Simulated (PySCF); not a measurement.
Someone meant to run BHANDHLYP/def2-SVP (PySCF) on CHO$_{2}$, charge -1, singlet, at a GFN2-xTB geometry.

PySCF was given this input:
```python
from pyscf import gto, scf, dft

mol = gto.M(
    atom='''
O    -1.06017647   -0.42035133   -0.00039719
C     0.00193940    0.63730099   -0.02155352
O     1.13549551    0.10277181    0.01219052
H    -0.61418871   -1.28316976    0.03497448
''',
    basis='def2-svp',
    charge=-1,
    verbose=4,
)

mf = dft.RKS(mol)
mf.xc = '0.5*HF + B88, LYP'
mf.kernel()
```

Output, abridged:

```
PySCF version 2.14.0

[INPUT] verbose = 4
[INPUT] num. atoms = 4
[INPUT] num. electrons = 24
[INPUT] charge = -1
[INPUT] spin (= nelec alpha-beta = 2S) = 0
[INPUT] symmetry False subgroup None
[INPUT] Mole.unit = angstrom
[INPUT] Symbol           X                Y                Z      unit          X                Y                Z       unit  Magmom
[INPUT]  1 O     -1.060176470000  -0.420351330000  -0.000397190000 AA   -2.003443172008  -0.794348889797  -0.000750580319 Bohr   0.0
[INPUT]  2 C      0.001939400000   0.637300990000  -0.021553520000 AA    0.003664934846   1.204324330014  -0.040730249820 Bohr   0.0
[INPUT]  3 O      1.135495510000   0.102771810000   0.012190520000 AA    2.145775529573   0.194210574226   0.023036744116 Bohr   0.0
[INPUT]  4 H     -0.614188710000  -1.283169760000   0.034974480000 AA   -1.160648450700  -2.424839417724   0.066092188549 Bohr   0.0

nuclear repulsion = 60.0347626752987
number of shells = 21
number of NR pGTOs = 79
number of NR cGTOs = 47
basis = def2-svp
ecp = {}

******** <class 'pyscf.dft.rks.RKS'> ********
method = RKS
initial guess = minao
damping factor = 0
level_shift factor = 0
DIIS = <class 'pyscf.scf.diis.CDIIS'>
diis_start_cycle = 1
diis_space = 8
diis_damp = 0
SCF conv_tol = 1e-09
SCF conv_tol_grad = None
SCF max_cycles = 50
direct_scf = True
direct_scf_tol = 1e-13
XC library pyscf.dft.libxc version 7.1.2
    S. Lehtola, C. Steigemann, M. J. T. Oliveira, and M. A. L. Marques,  SoftwareX 7, 1–5 (2018)
XC functionals = 0.5*HF + B88, LYP
    A. D. Becke,  Phys. Rev. A 38, 3098 (1988)
    C. Lee, W. Yang, and R. G. Parr,  Phys. Rev. B 37, 785 (1988)
    B. Miehlich, A. Savin, H. Stoll, and H. Preuss,  Chem. Phys. Lett. 157, 200 (1989)
radial grids:
    Treutler-Ahlrichs [JCP 102, 346 (1995); DOI:10.1063/1.469408] (M4) radial grids

becke partition: Becke, JCP 88, 2547 (1988); DOI:10.1063/1.454033
pruning grids: <function nwchem_prune>
grids dens level: 3
symmetrized grids: False
atomic radii adjust function: <function treutler_atomic_radii_adjust>
small_rho_cutoff = 0
Set gradient conv threshold to 3.16228e-05
Initial guess from minao.
tot grids = 52096
init E= -199.774587358733
  HOMO = -0.532712930932206  LUMO = -0.297202638912728  gap/eV = 6.40856
cycle= 1 E= -199.73431648935  delta_E= 0.0403  |g|= 1.47  |ddm|= 2.32
  HOMO = 0.0159903954953329  LUMO = 0.23945074300508  gap/eV = 6.08067
cycle= 2 E= -199.604732371028  delta_E= 0.13  |g|= 1.69  |ddm|=  2.1
  HOMO = -0.154446431693577  LUMO = 0.202325989109953  gap/eV = 9.70827
cycle= 3 E= -200.156264015246  delta_E= -0.552  |g|= 0.224  |ddm|= 1.21
  HOMO = -0.190887564913593  LUMO = 0.175079593704858  gap/eV = 9.95847
cycle= 4 E= -200.165869680307  delta_E= -0.00961  |g|= 0.0798  |ddm|= 0.218
  HOMO = -0.197491636533341  LUMO = 0.172675712232368  gap/eV = 10.07277
cycle= 5 E= -200.167192337125  delta_E= -0.00132  |g|= 0.0211  |ddm|= 0.0752
  HOMO = -0.193098293493789  LUMO = 0.179182017396539  gap/eV = 10.13026
cycle= 6 E= -200.167312172835  delta_E= -0.00012  |g|= 0.00325  |ddm|= 0.0237
  HOMO = -0.19345133321136  LUMO = 0.178864167780111  gap/eV = 10.13122
cycle= 7 E= -200.167318160967  delta_E= -5.99e-06  |g|= 0.000752  |ddm|= 0.00781
  HOMO = -0.193496340453998  LUMO = 0.178833279238817  gap/eV = 10.13161
cycle= 8 E= -200.167318446103  delta_E= -2.85e-07  |g|= 0.000127  |ddm|= 0.00159
  HOMO = -0.193485227089671  LUMO = 0.178859702454216  gap/eV = 10.13202
cycle= 9 E= -200.167318454849  delta_E= -8.75e-09  |g|= 2e-05  |ddm|= 0.000232
  HOMO = -0.193481444586681  LUMO = 0.178863489386571  gap/eV = 10.13202
cycle= 10 E= -200.167318455087  delta_E= -2.37e-10  |g|= 5.79e-06  |ddm|= 3.39e-05
  HOMO = -0.193481867971293  LUMO = 0.17886278788326  gap/eV = 10.13201
Extra cycle  E= -200.167318455101  delta_E= -1.47e-11  |g|= 3.42e-06  |ddm|= 8.86e-06
converged SCF energy = -200.167318455101
```

What went wrong, and how is it mended?

The exchange weights add up to more than one. The run ends without an error, but with the wrong result: -200.16732 Eh against -188.86625 Eh for the correct input (-11.30 Eh). Signs: functional in use 0.5*HF + B88, LYP in place of bhandhlyp. Mend: '0.5*HF + 0.5*B88, LYP'.
```diff
 mf = dft.RKS(mol)
-mf.xc = '0.5*HF + B88, LYP'
+mf.xc = 'bhandhlyp'
 mf.kernel()
```
